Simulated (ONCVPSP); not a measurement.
How hard is this Ga ONCV potential?

```
Element                 : Ga (Z = 31)
Generator               : ONCVPSP 4.0.1
Type                    : optimised norm-conserving Vanderbilt (ONCV)
Functional              : LDA (Perdew-Zunger)
Relativity              : scalar-relativistic
Frozen core             : [Ne] 3s2
Valence charge          : 19
Reference configuration : 3p6 3d10 4s1 4p2
Partial waves           : 4s: rc 2.05 bohr, ncon 4, nbas 8, qcut 2.6 1/bohr, 2 projectors, debl 0.6 Ha; 3p+4p: rc 0.95 bohr, ncon 4, nbas 7, qcut 14.6 1/bohr, 2 projectors; 3d: rc 0.95 bohr, ncon 4, nbas 9, qcut 14.5 1/bohr, local
Local potential         : the d channel
Core correction         : Teter function fitted to the true core (icmod 2), fcfact 0.7
```

**Question.** For each optimised wave give the share of its norm inside rc, the residual kinetic energy above qcut (Ha) and the cutoffs (Ha) for errors of 10, 1, 0.1 and 0.01 mHa per electron.

**Answer.**

| wave | norm inside rc | residual KE | 10 mHa | 1 mHa | 0.1 mHa | 0.01 mHa |
| --- | --- | --- | --- | --- | --- | --- |
| 4s | 0.454 | 1.1e-02 | 3.6 | 30.5 | 41.1 | 52.7 |
| s projector 2 | 0.144 | 8.7e-03 | 3.2 | 9.9 | 33.9 | 56.2 |
| 3p | 0.849 | 8.4e-08 | 44.9 | 57.2 | 68.0 | 77.0 |
| 4p | 0.018 | 3.1e-08 | 28.1 | 41.8 | 53.4 | 63.0 |
| 3d | 0.713 | 1.3e-04 | 81.5 | 94.2 | 110.9 | 333.2 |

The occupied waves need 94 Ha and 111 Ha for 1 and 0.1 mHa. Note: ghosts flagged at negative energy: s at -336.0 eV; GHOST(+) flagged for s at 121.9 eV. A true bound ghost makes a file unfit for plane-wave use.

Run time: the ONCVPSP run behind this took 3.3 s (wall time) on one thread (processor not recorded).
